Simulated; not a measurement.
Geometry (Å), basis 6-31G*:
```xyz
4

Ge    -0.03011    -0.04440    -0.05546
H      0.64973    -0.63248     1.29876
H     -0.88409     1.06107     0.77554
H      1.19777     0.99228    -0.29945
```

Output of a run of the program:

```
WARN dft: RAYON_NUM_THREADS=1 ignored (pool sized by the plan → 1); use --threads N
Functional definition: HF
integrals: 0.01 GiB planned
406 factors; integrals over basis functions are off by at most 4.8e-4 eV
mean field: 0.09 GiB planned
mean field evaluation 1: about -56511.7094 eV, gradient 1.1e1 eV
mean field evaluation 2: about -56511.7097 eV, gradient 1.1e1 eV
mean field evaluation 4: about -56512.1460 eV, gradient 1.5e0 eV
mean field evaluation 8: about -56512.1577 eV, gradient 9.2e-3 eV
mean field evaluation 16: about -56512.1566 eV, gradient 2.9e-1 eV
mean field -56512.15769906 eV, -2076.7834901242 hartree, gradient 1.7e-6 eV, S^2 0.000000; 0 other end points of the search recorded, 0 dependent functions left out
14 core orbitals not correlated
reference -56512.15769906 eV, -2076.7834901242 hartree; 4, 4 occupied and 23, 23 virtual orbitals, 406 factors
second order -2.45640435 eV of doubles, -0.00000000 eV of singles
coupled cluster: 0.05 GiB planned
cycle   1  -2.93352483 eV  change   -4.8e-1 eV  update   6.4e-2
cycle   2  -3.15290172 eV  change   -2.2e-1 eV  update   2.5e-2
cycle   3  -3.16261441 eV  change   -9.7e-3 eV  update   6.1e-3
cycle   4  -3.16168308 eV  change    9.3e-4 eV  update   1.8e-3
cycle   5  -3.16167937 eV  change    3.7e-6 eV  update   5.4e-4
cycle   6  -3.16156983 eV  change    1.1e-4 eV  update   1.3e-4
cycle   7  -3.16162309 eV  change   -5.3e-5 eV  update   4.2e-5
cycle   8  -3.16162054 eV  change    2.5e-6 eV  update   1.0e-5
cycle   9  -3.16161532 eV  change    5.2e-6 eV  update   2.3e-6
perturbative correction -0.07132179 eV, -0.0026210276 hartree
Total energy: -56515.39063617 eV, -2076.9022983718 hartree
```

Question: Write an input that produces this run.

Answer: One answer among several that fit: 
Input:
```yaml
crystal:
  periodic: [false, false, false]
  atoms:
    - {symbol: Ge, position_ang: [-0.03010674, -0.04440254, -0.05546388]}
    - {symbol: H, position_ang: [0.64973470, -0.63247593, 1.29875633]}
    - {symbol: H, position_ang: [-0.88408644, 1.06107216, 0.77554240]}
    - {symbol: H, position_ang: [1.19776738, 0.99228490, -0.29945444]}
basis:
  gaussian:
    orbitals: 6-31G*
total_charge: -1
magnetization: {spin_polarized: false}
correlation: {method: ccsd_t, electrons: outside_noble_gas}
```
